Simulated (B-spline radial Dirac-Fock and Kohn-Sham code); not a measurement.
**Po²⁺: L3-M45M45 lines in intermediate coupling**

System: Po²⁺, configuration [Xe] 4f14 5d10 6s2 6p2.

Model: Dirac-Fock energy differences between relaxed states, corrected for Breit and QED terms. Program: an atomic code on a B-spline grid. The two-hole levels come from diagonalising the Coulomb interaction among the jj configurations; intensities are independent-particle Coulomb rates. Kinetic energies are from the vacuum level. Correlation energy is missing from these numbers. Open outer shells are spectators and are not coupled to the holes.

| kinetic energy (eV) | J | leading jj holes (weight) | leading LS term (weight) | intensity (%) |
| --- | --- | --- | --- | --- |
| 8079.5 | 0 | M4M4 (0.99) | ³P0 (0.52) | 0.5 |
| 8106.8 | 2 | M4M4 (1.00) | ³F2 (0.62) | 2.7 |
| 8210.8 | 4 | M4M5 (1.00) | ¹G4 (0.85) | 47.7 |
| 8212.0 | 1 | M4M5 (1.00) | ³P1 (1.00) | 0.5 |
| 8217.1 | 2 | M4M5 (1.00) | ³P2 (0.51) | 6.0 |
| 8228.1 | 3 | M4M5 (1.00) | ³F3 (1.00) | 7.9 |
| 8307.7 | 0 | M5M5 (0.99) | ¹S0 (0.52) | 1.5 |
| 8330.5 | 2 | M5M5 (1.00) | ¹D2 (0.49) | 8.1 |
| 8340.3 | 4 | M5M5 (1.00) | ³F4 (0.85) | 25.0 |

The strongest line, by its leading LS label ¹G4, lies at 8210.8 eV. The mean weight of the leading component is 1.00 in jj and 0.71 in LS coupling, so jj labels describe these levels better.

Values without a named source are computed, but for edge energies of neutral atoms, which are taken from tables.
